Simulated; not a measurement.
A set of 12 reactions (redistribution), with CCSD(T)/CBS values in kJ/mol:

| reaction | ΔE |
| --- | --- |
| `[NH]=[V]([OH])([OH])[OH]` + `[NH2][GeH2][F]` → `[NH]=[V]([OH])([OH])[F]` + `[NH2][GeH2][OH]` | 4.2 |
| `O[SiH2]OC[SiH3]` + `NC(S)[SiH2]Cl` → `NC([SiH3])[SiH2]Cl` + `O[SiH2]OCS` | -27.9 |
| `NC[SiH](N)N` + `[CH3][Ga]([F])[SH]` → `NC[SiH](N)F` + `[CH3][Ga]([NH2])[SH]` | -54.5 |
| `O[Si](O)(Cl)[SiH](Cl)Cl` + `F[SiH](Cl)[O][GeH3]` → `O[Si](O)(Cl)[SiH](F)Cl` + `Cl[SiH](Cl)[O][GeH3]` | 14.3 |
| `C[Se]BCF` + `[F][Al]([F])[F]` → `C[Se][Al]([F])[F]` + `FBCF` | 12.6 |
| `[OH][Ge]([GeH3])([GeH3])[GeH3]` + `C[SiH2]C#N` → `[OH][GeH]([GeH3])[GeH3]` + `C[SiH]([GeH3])C#N` | 23.9 |
| `[OH][GeH2][GeH2][F]` + `[NH2][AlH][Br]` → `[NH2][AlH][GeH2][F]` + `[OH][GeH2][Br]` | 71.8 |
| `OBSCO` + `FC[SiH2]S` → `OBCF` + `OCS[SiH2]S` | -6.7 |
| `OC(O)[SeH]` + `NC([SiH3])[SiH2]O` → `NC([SiH3])[SeH]` + `O[SiH2]C(O)O` | 8.6 |
| `CB[SiH2]S` + `C[O][Zn][OH]` → `CO[SiH2]S` + `C[BH][Zn][OH]` | -75.1 |
| `C[SiH2]S[SiH3]` + `[CH3][AlH][C](=N)[SeH]` → `[CH3][AlH][SiH2]S[SiH3]` + `CC(=N)[SeH]` | 10.1 |
| `NBO[SiH3]` + `N[SiH2]B(F)F` → `NB[SiH2]N` + `FB(F)O[SiH3]` | -11.3 |

Program: an electronic-structure code. Geometries: PBE0-D4/def2-TZVP. ΔE: electronic, gas phase. CBS: MP2 limit from def2 TZ/QZ plus the TZ coupled-cluster correction, frozen cores. This one scheme is used for every species. Functionals use def2-TZVPP. B3LYP here is the variant with VWN-RPA as its local correlation; programs differ in this. For Br, Ga, Ge, Se, V outer-core shells are correlated without core-valence functions, which leaves a few kJ/mol of doubt a bond. Scalar relativity is left out up to krypton. One conformer a species, not always the lowest. Close contacts that the SMILES don't draw, and that count in the energies: H···Al 1.98 Å in `[CH3][AlH][SiH2]S[SiH3]`.

(1) Give the mean, mean absolute and largest difference (level minus CCSD(T)/CBS, kJ/mol) for: PBE-D4, r2SCAN-D4, PBE0-D4, B3LYP-D4, ωB97X-V, ωB97M-V, PBE, r2SCAN, B3LYP, SCS-MP2/def2-TZVPP, CCSD/def2-TZVPP, HF/def2-QZVPP, HF/CBS(def2), CCSD/CBS(def2). (An estimate is asked.)

The largest T1 diagnostic in the set is 0.030, for `[NH]=[V]([OH])([OH])[OH]` (customary mark 0.02).

CCSD(T)/CBS is a level of theory with its own doubt, and the functionals carry their triple-zeta basis error, so these figures describe this set and don't rank the functionals.

Results:

(1) Computed: 
| level | mean | mean absolute | largest |
| --- | --- | --- | --- |
| PBE-D4 | -2.1 | 6.3 | -17.7 |
| r2SCAN-D4 | -0.7 | 4.5 | 10.3 |
| PBE0-D4 | -2.6 | 5.4 | -17.5 |
| B3LYP-D4 | -0.8 | 3.5 | -11.5 |
| ωB97X-V | -1.4 | 3.7 | -11.6 |
| ωB97M-V | -1.7 | 3.7 | -12.2 |
| PBE | -1.5 | 6.2 | -14.0 |
| r2SCAN | -0.7 | 4.6 | 10.2 |
| B3LYP | 0.2 | 5.2 | -12.2 |
| SCS-MP2/def2-TZVPP | 0.9 | 1.8 | 6.6 |
| CCSD/def2-TZVPP | -0.1 | 1.3 | 3.4 |
| HF/def2-QZVPP | 0.5 | 5.3 | -21.6 |
| HF/CBS(def2) | 0.6 | 5.3 | -21.2 |
| CCSD/CBS(def2) | 0.0 | 1.0 | 2.7 |

Wall times of runs on species here (4 to 15 atoms): PBE-D4/def2-TZVPP single point (48 runs), 0.35 to 15 s each on 2 to 4 threads, plus one NVIDIA H100 GPU for 3 of the runs; B3LYP-D4/def2-TZVPP single point (48 runs), 0.45 to 30 s each on 2 to 4 threads, plus one NVIDIA H100 GPU for 3 of the runs; wB97X-V/def2-TZVPP single point (48 runs), 0.75 to 42 s each on 2 to 4 threads, plus one NVIDIA H100 GPU for 3 of the runs; CCSD(T)/def2-QZVPP single point (3 runs), 8 to 22 s each on 2 to 4 threads, plus one NVIDIA H100 GPU for 2 of the runs; PBE0-D4/def2-TZVP relaxation (48 runs), 1.9 s to 1.7 min each on 2 to 4 threads, plus one NVIDIA H100 GPU for 7 of the runs; PBE0-D4/def2-TZVP vibrational analysis (32 runs), 38 s to 7.5 min each on 2 to 4 threads, plus one NVIDIA H100 GPU for 3 of the runs. They ran on various AMD EPYC, Arm Neoverse and Intel Xeon processors (where recorded). Some hosts and some GPUs were shared with other jobs. The program was a development build.
